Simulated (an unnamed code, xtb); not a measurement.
## Two structures of CAlBCl2

Structure I is a triplet given by its coordinates and structure II is `Cl[C]1=[B][Al]1[Cl]`, a singlet. Both are isolated molecules in the gas phase, relaxed with B3LYP-D3(BJ)/def2-SVP.

I (Å):

```tsv
atom	x (Å)	y (Å)	z (Å)
C	-0.6632	0.0692	0.3618
Al	-1.2421	0.8322	2.0046
B	-0.2411	-0.4774	-0.8332
Cl	-1.0406	2.9494	2.1660
Cl	0.2619	-1.1999	-2.2788
```

Close contacts (Å): C1–Al2 1.90, C1–B3 1.38, Al2–Cl4 2.13, B3–Cl5 1.69.

II (Å):

```xyz
5

C     0.8716    0.8017   -0.2617
Al   -0.8824   -0.0153    0.4035
B     0.8979    0.2977    1.0398
Cl    1.4338    1.5378   -1.6793
Cl   -2.8496   -0.4156   -0.1616
```

Q: Estimate which is lower in electronic energy at CCSD(T)/def2-SVP + ΔMP2/def2-TZVPP, and by roughly how much.

A: Too close to call at this level: CCSD(T)/def2-SVP + ΔMP2/def2-TZVPP gives E(II) − E(I) = −0.88 kcal/mol.

Level by level:

```tsv
level	geometry	E(II) − E(I) (kcal/mol)	departure from the last row (kcal/mol)	job, with rough time for the two
HF/STO-3G	GFN2-xTB	+41.64	+42.52	single point, 8.1 s
r2SCAN-D4/def2-SVP	GFN2-xTB	+10.13	+11.00	single point, 33 s
B3LYP-D3(BJ)/def2-SVP	B3LYP-D3(BJ)/def2-SVP	+10.36	+11.23	optimisation, 3.3 min
HF/def2-SVP	B3LYP-D3(BJ)/def2-SVP	+41.56	+42.44	part of the CCSD(T) run
MP2/def2-SVP	B3LYP-D3(BJ)/def2-SVP	+2.19	+3.07	part of the CCSD(T) run
CCSD(T)/def2-SVP	B3LYP-D3(BJ)/def2-SVP	+3.96	+4.83	single point
CCSD(T)/def2-SVP + ΔMP2/def2-TZVPP	B3LYP-D3(BJ)/def2-SVP	−0.88		single point, 2.5 min
```

The largest departure from CCSD(T)/def2-SVP + ΔMP2/def2-TZVPP is that of HF/STO-3G, 42.52 kcal/mol. The last row adds to CCSD(T) the change of the MP2 difference between the two basis sets, here −4.83 kcal/mol, a large step that makes the value less sure. The triplet state of I needn't be its ground state.

With harmonic frequencies from B3LYP-D3(BJ)/def2-SVP (ideal gas, rigid rotor, one conformer each, 298.15 K, 1 atm): the zero-point term adds +0.21 kcal/mol; ΔH is −0.90 and ΔG +0.60 kcal/mol.

Open shells are spin-unrestricted, with notable spin contamination under HF/STO-3G. The correlated steps freeze 17 core orbitals. ΔG holds the spin degeneracy. Codes used: unnamed code, xtb 6.7.1; the last row on 1 thread of Intel(R) Xeon(R) Processor @ 2.50GHz (Skylake/Cascade Lake) on a shared host.
